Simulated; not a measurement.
Values are calculated unless marked as measured or tabulated.
Se, 34 electrons, occupied as [Ar] 3d10 4s2 4p4.

Level of theory: scalar-relativistic Kohn-Sham, TASK exchange with Perdew-Wang LDA correlation, spin-polarised, spherical densities, finite nucleus; open shells are filled with parallel spins first; meta-GGA in the generalised Kohn-Sham scheme; Fermi nuclear charge, rms radius 4.14 fm (a radial shooting solver on a logarithmic mesh with Libxc functionals).

Energy parts (eV):
total: -66114.990
kinetic: 67446.651
electron-nucleus: -159412.065
Hartree: 28230.678
exchange-correlation: -2380.254

Orbitals (lengths in bohr, moments of r in powers of bohr; <r^-3> diverges for s and p1/2; r(max) is where P^2 peaks):
orbital  occ.  eigenvalue (eV)   <1/r>  <r^-3>   r(max)       <r^4>
1s up       1        -12539.96   34.53       -  0.02881  0.00001777
1s down     1        -12539.80   34.53       -  0.02881  0.00001777
2s up       1        -1623.325   7.637       -   0.1645    0.003579
2s down     1        -1623.276   7.636       -   0.1646    0.003578
2p up       3        -1427.016   7.470    1226   0.1317    0.002604
2p down     3        -1426.886   7.470    1226   0.1317    0.002604
3s up       1        -220.5284   2.490       -   0.5028      0.2332
3s down     1        -220.4353   2.490       -   0.5029      0.2325
3p up       3        -158.3452   2.337   175.1   0.5008      0.2880
3p down     3        -158.2148   2.338   175.1   0.5010      0.2858
3d up       5         -55.0910   2.032   19.95   0.4540      0.5748
3d down     5         -54.8012   2.039   20.08   0.4539      0.5506
4s up       1         -19.5094  0.7310       -    1.526       23.85
4s down     1         -17.3894  0.7251       -    1.530       25.54
4p up       3          -7.8502  0.5881   11.99    1.802       58.96
4p down     1          -5.6704  0.5770   11.60    1.808       72.16

The highest occupied level is 4p down at -5.670 eV. Summed over all electrons, <r^2> = 39.78 bohr^2, which gives a Langevin (diamagnetic) susceptibility term of -31.5 x 10^-6 cm^3/mol. Spin moment in Bohr magnetons: 2.

Timing: the calculation behind this took 0.3 s on one thread (processor not recorded).
